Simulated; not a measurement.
Initial-state core-level shifts of the nobelium ion No+ when its valence configuration changes from [Rn] 5f14 7s1. Calculated with a radial shooting solver on a logarithmic mesh with Libxc functionals: scalar-relativistic Kohn-Sham, PBE, spin-unpolarised, spherical densities, point nucleus. Shifts are changes of the shell-averaged eigenvalues in eV (positive: less bound).

valence,2s,2p,3d,5s
5f13 6d1 7s1,-6.129,-6.122,-6.430,-6.340
5f14 7s0.5 7p0.5,-0.971,-0.971,-0.965,-0.969
5f12.5 6d1 7s1.5,-9.876,-9.865,-10.346,-10.176
5f13 7s2,-7.328,-7.322,-7.615,-7.527
5f12.5 7s2 7p0.5,-12.227,-12.217,-12.676,-12.504
5f14 6d1,+0.674,+0.675,+0.667,+0.676
5f14 6d0.5 7p0.5,-0.569,-0.568,-0.567,-0.567
5f13 6d2,-5.132,-5.124,-5.443,-5.349
5f14 6d0.5 7s0.5,+0.366,+0.366,+0.362,+0.366

Cost: 10 timed runs behind this needed 0.27 to 0.3 s of wall time each (median 0.29 s), on one thread (processor not recorded).
